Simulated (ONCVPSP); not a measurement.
Plane-wave convergence, ONCV potential for Fr

| Property | Result |
| --- | --- |
| Element | Fr |
| Generator | ONCVPSP 4.0.1 |
| Type | optimised norm-conserving Vanderbilt (ONCV) |
| Functional | LDA (Perdew-Wang 92) |
| Relativity | scalar-relativistic |
| Frozen core | [Xe] 4f14 5d10 |
| Valence charge | 9 |
| Reference configuration | 6s2 6p6 7s1 |
| Partial waves | 6s+7s: rc 3.30 bohr, ncon 3, nbas 7, qcut 4.1 1/bohr, 2 projectors; 6p: rc 3.70 bohr, ncon 3, nbas 7, qcut 3.8 1/bohr, 2 projectors, debl 2.9 Ha; d scattering state at 0.11 Ha: rc 3.30 bohr, ncon 4, nbas 7, qcut 2.4 1/bohr, local |
| Local potential | the d channel |
| Core correction | Teter function, fcfact 6, rcfact 1.4 |

In the d channel the program set the typed energies aside and used 0.050 Ha.

For each optimised wave give the share of its norm inside rc, the residual kinetic energy above qcut (Ha) and the cutoffs (Ha) for errors of 10, 1, 0.1 and 0.01 mHa per electron.

```csv
wave,norm inside rc,residual KE,10 mHa,1 mHa,0.1 mHa,0.01 mHa
6s,0.985,9.3e-08,1.5,3.8,5.4,6.5
7s,0.109,1.2e-07,1.2,3.4,5.4,6.6
6p,0.945,8.3e-09,2.4,3.4,4.2,4.9
p projector 2,0.183,1.8e-05,4.2,5.0,6.0,9.3
d projector 1,0.446,8.1e-04,1.9,2.7,4.8,12.0
```

The occupied waves need 3.8 Ha and 5.4 Ha for 1 and 0.1 mHa.

Timing: the ONCVPSP run behind this took 5.4 s of wall time on one thread (processor not recorded).
